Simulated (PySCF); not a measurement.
## Static response to an electric field

CoMe(CO)4, C₅H₃CoO₄ (singlet state).
Structure used (PBE0-D3(BJ)/def2-SVP), in Å, numbered top down from 1:
```xyz
13
C5H3CoO4 angstrom
Co     0.012   -0.001   -0.488
C     -0.001   -0.016    1.560
H     -1.034   -0.003    1.934
H      0.526    0.866    1.948
H      0.499   -0.919    1.935
C      0.022    0.012   -2.270
O      0.026    0.020   -3.408
C      1.786    0.001   -0.284
O      2.910    0.003   -0.089
C     -0.889    1.525   -0.288
O     -1.471    2.486   -0.095
C     -0.888   -1.531   -0.307
O     -1.468   -2.495   -0.125
```

Level: B3LYP/def2-SVPD (PySCF), static field, nuclei fixed, core orbitals frozen in the response. The polarisability tensor in these axes (au):

```
x    99.23   0.05  -0.11
y     0.05  98.15  -0.11
z    -0.11  -0.11 107.58
```

**Question.** Diagonalise the tensor; give its mean and Δα, where Δα² is half the sum of the squared differences of the eigenvalues.

**Answer.** Principal values 98.15, 99.23 and 107.58 au; mean 101.65 au = 15.06 Å³ = 16.76 × 10⁻⁴⁰ C²·m²/J; Δα = 8.94 au (9 % of the mean).

**Question.** What is the dipole moment?

**Answer.** 0.07 D at this geometry.

**Question.** Give the principal axes and the span of the nuclei along them.

**Answer.** Largest value along (-0.01, -0.01, 1.00), where the nuclei span 5.36 Å; middle along (1.00, 0.05, 0.01), 4.49 Å; least along (-0.05, 1.00, 0.01), 4.98 Å. The strongest response lies along the longest span, while the other two are in reverse order.

**Question.** What molar refraction does this α imply?

**Answer.** Lorentz–Lorenz: R = (4π/3)N_A α = 2.5225 cm³/(mol·Å³) × 15.06 Å³ = 38.0 cm³/mol, in the limit of long wavelengths.

**Question.** Rayleigh depolarisation ratio (linearly polarised light, static tensor)?

**Answer.** ρ = 3Δα²/(45ᾱ² + 4Δα²) = 239.8/(465005 + 319.7) = 0.000515.

Geometry: PBE0-D3(BJ)/def2-SVP; no solvent, vibrations or thermal averaging.

Timing: the TDDFT B3LYP/def2-SVPD run behind this (13 atoms in its input) took 4.7 min of wall time on one thread of Intel Xeon at 2.5 GHz, with a peak memory of 1.1 GiB. The host was shared with other jobs, which can slow a run.
